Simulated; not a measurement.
The numbers below are computed, except where a source is named.
Q: Ionisation of neutral nobelium, [Rn] 5f14 7s2, to No+, [Rn] 5f14 7s1, under several functionals. Scalar-relativistic Kohn-Sham, spin-unpolarised, spherical densities, point nucleus; a radial shooting solver on a logarithmic mesh with Libxc functionals. Known Delta-SCF values: revPBE 6.770 eV; exchange-only PBE 6.328 eV; AM05 6.849 eV. What does LDA (Slater exchange, Perdew-Wang correlation) give, and what is its highest occupied eigenvalue?

A: 7.162 eV by Delta-SCF; the 7s eigenvalue is -4.345 eV. NIST: 6.626 eV (measured).

Beside tabulated values, note that spin-unpolarised runs miss the spin-polarisation part of the exchange energy of open shells, and scalar-relativistic runs lack spin-orbit coupling.

Run times: 10 timed runs behind this took 0.27 to 0.29 s of wall time each (median 0.29 s), on one thread (processor not recorded).
